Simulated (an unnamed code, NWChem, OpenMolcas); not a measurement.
# How basis sets differ on C3H3BN2 (SMILES CB(C#N)C#N)

C3H3BN2: 9 atoms, total charge 0, spin state singlet. SMILES: `CB(C#N)C#N`. The coordinates come from a PBE0-D4/def2-TZVP relaxation.

Quantity: the dipole moment, in D. The values are calculated.

| level | kind | program | value (D) | CPU time |
| --- | --- | --- | --- | --- |
| HF/ANO-R0 (sfX2C) | Hartree–Fock | OpenMolcas | 1.89 | – |
| HF/ANO-RCC-MB (DKH2) | Hartree–Fock | OpenMolcas | 3.05 | – |
| HF/STO-3G | Hartree–Fock | NWChem | 2.89 | – |
| HF/3-21G | Hartree–Fock | unnamed code | 3.47 | 1.7 s |
| HF/ANO-S-VDZ | Hartree–Fock | OpenMolcas | 3.78 | – |
| HF/def2-SVP | Hartree–Fock | OpenMolcas | 3.69 | – |

The values span 1.89 to 3.78 D. Magnitudes only. Sets without polarisation functions give poor dipoles. Times are those of the runs, whatever else they computed, on shared processors: orders of magnitude only.

Hardware for the timed runs behind this: one thread of various AMD EPYC, Arm Neoverse and Intel Xeon processors. The hosts were shared with other jobs. The unnamed code was a development build.
